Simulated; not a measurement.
Consider the atomization: `BC(=O)CO` → B• + 2 C• + 5 H• + 2 O•.

Calculated with an electronic-structure code (gas phase, PBE0-D4/def2-TZVP geometries, no zero-point term in ΔE). CCSD(T)/CBS adds triple-zeta CCSD(T) − MP2 to the extrapolated MP2 energy (def2 sets, frozen cores). This one scheme is used for every species, atoms too. DFT in def2-TZVPP. No spin–orbit coupling; open shells (•) take unrestricted orbitals. Spin–orbit coupling would lower the free atoms: a little for B, C, O. Each species was taken in one conformer, which may not be the lowest. Close contacts that the SMILES don't draw, and that count in the energies: O···B 1.73 Å in `BC(=O)CO`.

```csv
level,ΔE (kJ/mol)
r2SCAN0-D4,3897.1
CCSD(T)/def2-SVP,3770.0
```

Task: What does CCSD(T)/CBS give? (An estimate is asked.)

Result: Computed: +3948.8 kJ/mol. The listed levels differ from it by -51.7, -178.8 kJ/mol.

Task: What do rigid-rotor, harmonic-oscillator terms from PBE0-D4/def2-TZVP frequencies (298.15 K, 1 bar) make of the CCSD(T)/CBS value? (Best estimate.)

Result: the program gave: ΔZPE = -192.9 kJ/mol, ΔH = +3801.6 kJ/mol, ΔS = 1065 J/(mol·K), ΔG = +3484.0 kJ/mol. Open shells count their whole term as degenerate.

Largest T1 diagnostic among the species: 0.014.

Leaving LDA and LC-ωPBE aside and taking each functional with its dispersion term where it has one, the values, not all of them listed here, spread over 294.2 kJ/mol, from BHLYP-D4 to PBE-D4. LDA lies +557.6 kJ/mol from PBE without D4, its usual overbinding. The D4 term adds +26.5 kJ/mol with B3LYP and +13.7 kJ/mol with PBE0; it sums over pairs of atoms, weighted by their polarisabilities, and B3LYP, whose exchange is more repulsive, gets the larger term. At CCSD(T), def2-SVP lies −178.8 kJ/mol from the extrapolated value and def2-TZVPP −99.8 kJ/mol: correlation converges slowly with the basis, and small sets miss more of it in the bonded molecule than in its fragments.

B3LYP here is the variant with VWN-RPA as its local correlation; programs differ in this.

For atomizations the MP2-based limit and the directly extrapolated one differ by several kJ/mol either way, and by 10 to 25 for some Ge, Se and Sn compounds, so smaller differences from it don't rank the levels.

Wall-clock times of runs on species here (10 atoms): PBE-D4/def2-TZVPP single point, 3.6 s; LC-wPBE/def2-TZVPP single point, 4 s; BHLYP-D4/def2-TZVPP single point, 4.2 s; CCSD(T)/def2-SVP single point, 7.5 s; PBE0-D4/def2-TZVP relaxation, 45 s; CCSD(T)/def2-TZVPP single point, 3.3 min. They ran on 2 threads of Arm Neoverse V1. The hosts were shared, and the program was a development build.
